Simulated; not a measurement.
Problem. These are the eigenvalues of the occupied orbitals of an atom or ion with whole-number occupations (eV). All-electron calculation, non-relativistic Kohn-Sham, PBE, spin-polarised, spherical densities, point nucleus. Program: a radial shooting solver on a logarithmic mesh with Libxc functionals.

1s up: -125516.9
1s down: -125511.7
2s up: -28674.76
2s down: -28670.31
2p up: -28172.13
2p down: -28166.32
3s up: -12181.76
3s down: -12161.62
3p up: -11993.41

Which element is it, and in what charge state? The configuration may be excited. Open shells, if any, are filled with parallel spins first.

Solution. Z = 99, einsteinium, charge +86: Es86+ in [Ne] 3s2 3p1. The list shows which subshells hold electrons but not how many an open one holds; the 1s level, -4612.7 hartree, gives Z - s = 96.0 by -(Z - s)^2/2, which with screening narrows Z to a few neighbours, and the depths of the outer levels then fix element, charge and occupations together.

The run behind this took 0.12 s of wall time on one thread (processor not recorded).
